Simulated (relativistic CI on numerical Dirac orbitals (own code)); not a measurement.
# Lv V: sensitivity of the levels to the model

Base calculation: Dirac-Coulomb-Breit CI, orbitals from a KLI potential per configuration, model QED, valence Slater integrals scaled by 0.85, P86 correlation energy added to each configuration.

Configurations in the expansion (outside the closed core [Rn] 5f14): 6d10.7s2, 6d10.7s.7p, 6d10.7s.7d, 6d9.7s2.7p, 6d9.7s2.6f, 6d10.7s.7f, 6d10.7s.8s, 6d10.7s.6f, 6d10.7s.8p, 6d10.7p.7d, 6d9.7s2.8s, 6d9.7s2.7d, 6d10.7s.9s, 6d10.7s.8d, 6d9.7s2.8p, 6d10.7s.9p, 6d10.7s.5g, 6d10.7s.10s, 6d10.7s.9d, 6d10.7s.8f, 6d10.7p2, 6d9.7p3, 6d9.6f.7p2, 6d10.7d2, 6d9.7p.7d2, 6d9.6f.7d2, 6d10.6f2, 6d9.6f2.7p, 6d9.6f3, 6d10.6f.7p, 6d10.7f2, 6d9.7p.7f2, 6d9.6f.7f2, 6d10.8s2, 6d9.7p.8s2, 6d9.6f.8s2, 6d10.7p.7f, 6d9.7p2.7f, 6d9.6f.7p.7f. Double excitations out of closed p, d and f shells are left out; levels of such configurations are missing from the list, as are those of other unlisted configurations, and high levels can miss mixing partners. These lack a partner that the ground configuration has and come out too high: 6d9.7s2.8s, 6d9.7s2.7d, 6d9.7s2.8p.

Variants: (1) valence Slater integrals scaled by 0.75; (2) no correlation estimate; (3) non-relativistic limit; (4) one mean potential for all configurations. Shifts of the energy above 6d10.7s2 1S_0, in cm⁻¹, for the lowest level and the first level of each name with at least 55 % of one term (blank where a level changes its place among those of its configuration and J or its character, or is not in the variant):

| Level | Base | Δ(1) | Δ(2) | Δ(3) | Δ(4) |
| --- | --- | --- | --- | --- | --- |
| 6d10.7s2 1S_0 | 0.0 | 0.0 | 0.0 | 0.0 | 0.0 |
| 6d10.7s.7p 3P°_0 | 82675.5 | +1738.2 | -2991.5 | -33692.6 | +810.1 |
| 6d10.7s.7p 3P°_1 | 90609.2 | +1132.8 | -3026.8 | -41626.2 | +995.2 |
| 6d10.7s.7p 3P°_2 | 170692.8 | +805.4 | -3109.8 | -121709.9 | +992.1 |
| 6d9.7s2.7p 3F°_2 | 178266.1 | +1148.8 | -4422.3 | +112923.5 | +2612.4 |
| 6d10.7s.7p 1P°_1 | 179119.4 | +204.1 | -3368.3 | -109163.6 | +1469.8 |
| 6d10.7p2 3P_0 | 212187.0 | -975.6 | -5094.3 | -85401.1 | +759.2 |
| 6d9.7s2.7p 3F°_4 | 222532.0 | -59.7 | -4495.4 | +68657.5 | +3319.7 |
| 6d9.7s2.7p 1P°_1 | 228943.6 | -881.2 | -4480.4 | +68879.5 | +3433.6 |
| 6d9.7s2.7p 3D°_3 | 229574.5 | -973.5 | -4497.4 |  | +3364.3 |
| 6d9.7s2.7p 3P°_0 | 262444.3 | +58.6 | -4493.4 | +25037.4 | +3920.6 |
| 6d10.7s.8s 3S_1 | 270558.2 | -131.0 | -5825.6 | -86608.5 | +2184.3 |
| 6d10.7s.8s 1S_0 | 276309.4 | -850.2 | -5858.8 | -87248.6 | +2451.9 |
| 6d10.7s.7d 1D_2 | 278496.7 | +555.5 | -5622.5 |  | +1910.1 |

At this charge configurations can still be misplaced by up to about 7 % of their energy. Levels and lines within the n = 5 or 6 shells can be off by up to 10 % or somewhat more, and those that change n by about 2 %, since core polarisation is missing.

Ionisation energy from the two ground configurations alone: base 61.92 eV; no correlation estimate 60.63 eV.

LS names give the leading component of a level, which can be under half, so a name can repeat, a term be missing and a line seem to break the LS rules.

Time and hardware: 5 timed runs behind this needed 7.7 to 14 s of wall time each (median 14 s), on one thread of Intel Xeon Platinum 8488C (Sapphire Rapids). The hosts were shared with other jobs.
